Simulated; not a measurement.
Reactions of C₂H₁₀AlNSi (`[CH3][AlH][CH2]N[SiH3]`).

Program: an electronic-structure code. Geometries: PBE0-D4/def2-TZVP. ΔE: electronic, gas phase. CCSD(T)/CBS adds triple-zeta CCSD(T) − MP2 to the extrapolated MP2 energy (def2 sets, frozen cores). This one scheme is used for every species. DFT in def2-TZVPP. For Br, Ge outer-core shells are correlated without core-valence functions, which leaves a few kJ/mol of doubt a bond. Scalar relativity is left out up to krypton. One conformer a species, not always the lowest.

```json
{"reaction": "`[CH3][AlH][CH2]N[SiH3]` + H₂S → `[SiH3]NCS` + `[CH3][AlH2]`", "r2SCAN-D4 (kJ/mol)": "44", "PBE0-D4 (kJ/mol)": "43", "MP2/CBS(def2) (kJ/mol)": "41"}
{"reaction": "`[CH3][AlH][CH2]N[SiH3]` + `[SiH3]S` → `[CH3][AlH][S][SiH3]` + `CN[SiH3]`", "r2SCAN-D4 (kJ/mol)": "-136", "PBE0-D4 (kJ/mol)": "-134", "MP2/CBS(def2) (kJ/mol)": "-143"}
{"reaction": "`[CH3][AlH][CH2]N[SiH3]` → `C[SiH](C)[AlH][NH2]`", "r2SCAN-D4 (kJ/mol)": "-140", "PBE0-D4 (kJ/mol)": "-140", "MP2/CBS(def2) (kJ/mol)": "-136"}
{"reaction": "`[CH3][AlH][CH2]N[SiH3]` + `CO[CH2][GeH3]` → `CO[CH2][AlH][CH3]` + `[SiH3]N[CH2][GeH3]`", "r2SCAN-D4 (kJ/mol)": "17", "PBE0-D4 (kJ/mol)": "18", "MP2/CBS(def2) (kJ/mol)": "16"}
{"reaction": "`[CH3][AlH][CH2]N[SiH3]` + `C=C([SiH3])Br` → `C=[C](Br)[AlH][CH3]` + `[SiH3]CN[SiH3]`", "r2SCAN-D4 (kJ/mol)": "-5", "PBE0-D4 (kJ/mol)": "-4", "MP2/CBS(def2) (kJ/mol)": "-6"}
{"reaction": "`[CH3][AlH][CH2]N[SiH3]` + CH₃OH → `CO[CH2][AlH][CH3]` + `N[SiH3]`", "r2SCAN-D4 (kJ/mol)": "14", "PBE0-D4 (kJ/mol)": "20", "MP2/CBS(def2) (kJ/mol)": "21"}
```

(1) Give the CCSD(T)/CBS values in the same order. (Best estimate.)

Largest T1 diagnostic: 0.011, for `C[SiH](C)[AlH][NH2]`.

Results:

(1) The calculation gave: 42, -137, -138, 16, -7, 18 kJ/mol.

Wall times of runs on species here (3 to 15 atoms): PBE0-D4/def2-TZVPP single point (16 runs), 0.25 to 5.5 s each; r2SCAN-D4/def2-TZVPP single point (16 runs), 0.45 to 7.5 s each; PBE0-D4/def2-TZVP relaxation (16 runs), 0.6 to 67 s each; CCSD(T)/def2-TZVPP single point (16 runs), 0.3 s to 21 min each; PBE0-D4/def2-TZVP vibrational analysis (11 runs), 2.9 s to 9 min each. They ran on 2 to 4 threads of various Arm Neoverse and Intel Xeon processors (where recorded). Some hosts were shared, so the times are rough. The program was a development build.
